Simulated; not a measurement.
Cu2+, 27 electrons, occupied as [Ar] 3d9 (the NIST ground configuration).

All-electron calculation, scalar-relativistic Kohn-Sham, PBE, spin-polarised, spherical densities, point nucleus; open shells are filled with parallel spins first. Program: a radial shooting solver on a logarithmic mesh with Libxc functionals.

Energy parts (hartree):
| part | energy |
|---|---|
| total | -1653.77541 |
| kinetic | 1678.43505 |
| electron-nucleus | -3957.21657 |
| Hartree | 691.88948 |
| exchange-correlation | -66.88338 |

Orbitals (lengths in bohr, moments of r in powers of bohr; <r^-3> diverges for s and p1/2):
| orbital | occ. | eigenvalue (hartree) | <r> | <r^-3> | <1/r> | <r^2> |
|---|---|---|---|---|---|---|
| 1s up | 1 | -326.2164 | 0.05213 | - | 29.16 | 0.003656 |
| 1s down | 1 | -326.2164 | 0.05213 | - | 29.16 | 0.003656 |
| 2s up | 1 | -40.00050 | 0.2352 | - | 6.327 | 0.06529 |
| 2s down | 1 | -39.97873 | 0.2351 | - | 6.329 | 0.06524 |
| 2p up | 3 | -34.65028 | 0.2065 | 705.8 | 6.209 | 0.05230 |
| 2p down | 3 | -34.63395 | 0.2064 | 706.3 | 6.211 | 0.05225 |
| 3s up | 1 | -5.17556 | 0.7096 | - | 2.002 | 0.5819 |
| 3s down | 1 | -5.13298 | 0.7103 | - | 2.000 | 0.5830 |
| 3p up | 3 | -3.60721 | 0.7444 | 90.46 | 1.851 | 0.6544 |
| 3p down | 3 | -3.56545 | 0.7456 | 90.10 | 1.848 | 0.6566 |
| 3d up | 5 | -1.10712 | 0.9176 | 8.368 | 1.463 | 1.103 |
| 3d down | 4 | -1.06859 | 0.9277 | 8.263 | 1.453 | 1.132 |

The highest occupied level is 3d down at -29.078 eV. Spin moment in Bohr magnetons: 1. The density falls to 0.001 e/bohr^3 at r = 2.93 bohr. For comparison, the ionisation energy in NIST's Atomic Spectra Database is 36.84 eV (measured). In exact Kohn-Sham theory the highest level is minus the ionisation energy, but local and semilocal functionals leave it too shallow, through self-interaction and a potential that decays too fast; potentials with the right tail come closer. Summed over all electrons, <r^2> = 15.59 bohr^2, which gives a Langevin (diamagnetic) susceptibility term of -12.3 x 10^-6 cm^3/mol.

The calculation behind this needed 0.17 s (wall time) on one thread (processor not recorded).
